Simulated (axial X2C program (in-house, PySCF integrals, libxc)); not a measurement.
# Worked dissociation energy of AtF: B97-3, without spin–orbit coupling

Calculated with an axial X2C code built on PySCF integrals. Spin-free means the one-electron spin-free X2C Hamiltonian. Basis: At dyall-cv3z [12s14p10d5f1g], F dyall-av3z [7s6p3d2f] (cores contracted in-house); Gaussian nuclei, density fitting, unrestricted open shells. Masses: At 209.987 u, F 18.998 u.

Molecular state: M_S = 0, Λ = 0 (closed shell).

```
E(At) (2M_S = 1, M_L = 0) : -22873.314440 hartree
E(F) (2M_S = 1, M_L = 0)  : -99.834137 hartree
E(AtF) at Re              : -22973.253794 hartree
ωe                        : 580.9 cm⁻¹
ωexe                      : 2.39 cm⁻¹
```

Q: Work out De and D0.

A: De = -22873.314440 + (-99.834137) − (-22973.253794) = 0.10522 hartree = 2.863 eV. The zero-point energy is ωe/2 − ωexe/4 = 290 cm⁻¹ = 0.036 eV, so D0 = 2.827 eV.

One determinant describes the state; a PBE0 search over occupations chose it and may have missed a lower one. The closed shell is kept restricted, so the energy runs too high when the bond is stretched far. Dissociation energies refer to the lowest single-determinant-based atoms at the same level and basis. Spin–orbit coupling changes these values markedly for this molecule (Re by over 0.02 Å or De by over 0.25 eV), so the spin-free numbers are a model. Spin-free De lacks the spin–orbit lowering of the heavy p-block atom, a tenth of an eV or more for 4p and 5p, up to an eV for 6p and one to two eV for 7p atoms, less what an open-shell molecule gains itself.

Each atomic determinant is the lowest at this level and need not be a pure term. Totals compare only within one Hamiltonian and basis.

Cost: the run behind this (2 atoms in its input) took 6.8 s on 2 threads of Arm Neoverse N1. The host was shared with other jobs, which can slow a run.
